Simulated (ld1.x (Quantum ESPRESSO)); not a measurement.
phosphorus (P): TM pseudisation with PBE, scalar-relativistic reference atom.

```
Element                 : P
Generator               : ld1.x (Quantum ESPRESSO) 7.5
Type                    : norm-conserving Troullier–Martins (Kleinman–Bylander form)
Functional              : PBE
Relativity              : scalar-relativistic
Frozen core             : [He]
Valence charge          : 13
Reference configuration : 2s2 2p6 3s2 3p1 (charge +2)
Partial waves           : 2s (bound): rc 0.55 bohr; 2p (bound): rc 0.75 bohr
Local potential         : the p channel
Core correction         : none
```

Occupied shells without a wave of their own: 3p, 3s. They enter only through the test configuration that unscreens the potential.

Q: Does the potential have ghost states?

A: No extra level below or beside the all-electron valence levels (s, p, d, f tested).

Q: Tests: 2s2 2p6 3s2 3p3; 2s2 2p6 3s2 3p2; 2s2 2p6 3s2 3p0; 2s2 2p5 3s2 3p3; 2s2 2p6 3s1 3p3; 2s2 2p6 3s2 3p2.5; 2s2 2p6 3s0 3p5. Which has the largest error in its energy relative to the reference configuration, and how large is it?

A: 2s2 2p5 3s2 3p3, with -1206 meV (all-electron minus pseudo) on +111.44 eV.

The calculation behind this took 1.5 s of wall time on one thread (processor not recorded).
